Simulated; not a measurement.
A geometry optimisation was started from the structure below. C2H6OSi2 (intended: SMILES C1=C[SiH2][SiH2]O1), flat 2D drawing with 0.05 A of noise.

```xyz
11

C      1.6596    -0.9229    -0.0027
C      1.2193     0.7482    -0.0213
Si    -0.4289     0.8383    -0.0263
Si    -1.0343    -0.7574    -0.0398
O      0.2740    -1.7209    -0.0132
H      2.6481    -1.3762     0.0679
H      1.9604     1.4064     0.0339
H     -1.7848     1.3051    -0.0043
H     -0.2033     2.3355     0.0272
H     -1.9519    -1.9249     0.0235
H     -2.3582     0.0688    -0.0448
```
Charge 0, spin multiplicity 1.

Question: Does this structure survive relaxation with PBE0/def2-TZVP, restricted, and what comes out?

Answer: After 19 energy evaluations the energy has fallen by 296.2 kcal/mol and it ends as a complex of C2H4OSi2 + H2 (closest contact H8···H10 3.0 Å), SMILES [H][H].c1c[siH][siH]o1. Against the intended bonding: No longer counted as bonds: Si3–H8 (1.43 → 3.56 Å), Si4–H11 (1.56 → 3.20 Å). Newly counted as bonds: H8–H11 (1.36 → 0.75 Å). The end point (C1): minimum of the loosely bound pieces.

Final geometry:
```xyz
11

C      1.8112    -0.8969     0.0022
C      1.7525     0.4583     0.0838
Si     0.0566     1.0891     0.2859
Si    -0.7786    -0.8787    -0.3315
O      0.7168    -1.6535    -0.0475
H      2.7326    -1.4697    -0.0611
H      2.6789     1.0195     0.0826
H     -3.4891     0.7800     0.2365
H     -0.2044     2.4780    -0.1714
H     -1.7606    -1.6949     0.4310
H     -3.5159     0.7688    -0.5106
```

Another start of this set ends 51.4 kcal/mol lower at this level (the intended structure, SMILES C1=C[SiH2][SiH2]O1; Cs). Distances between the pieces and their soft modes are only loosely converged. Bonds are judged by distance (1.2 times the sum of covalent radii, 1.32 for bridging hydrogen, 1.5 where pieces are held stiffly; atoms across a flat four-ring of two O, N, S or halogen bridges, and doubly bridged s-block atoms, are not joined).
